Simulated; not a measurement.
Species: V. Configuration: [Ar] 3d3 4s2. Method: scalar-relativistic Kohn-Sham, PBE, spin-polarised, spherical densities, point nucleus; open shells are filled with parallel spins first; computed with a radial shooting solver on a logarithmic mesh with Libxc functionals.

Radial electron density D(r) = 4 pi r^2 rho(r):

```
   r/bohr * D(r) (the largest magnitude, 29.6, reaches the edge; | marks zero)
 0.003747 | *
 0.004919 |   *
 0.006456 |     *
 0.008475 |         *
  0.01121 |              *
  0.01472 |                     *
  0.01932 |                             *
  0.02536 |                                      *
  0.03328 |                                              *
  0.04369 |                                                  *
  0.05734 |                                                *
  0.07527 |                                          *
   0.0988 |                                      *
   0.1297 |                                         *
   0.1716 |                                                  *
   0.2252 |                                                      *
   0.2956 |                                            *
    0.388 |                         *
   0.5093 |                *
   0.6685 |                   *
   0.8775 |                     *
    1.152 |              *
    1.512 |       *
    1.984 |  *
    2.605 | *
    3.446 |*
    4.524 |*
    5.938 *
    7.794 *
    10.23 *
```

D(r) has 3 maxima, at r = 0.0458, 0.215, 0.817 bohr, and minima at 0.104, 0.530 bohr, inside which lie 2.14, 10.48 electrons.

Time and hardware: the run behind this took 0.14 s on one thread of Arm Neoverse V2. The host was shared with other jobs, which can slow a run.
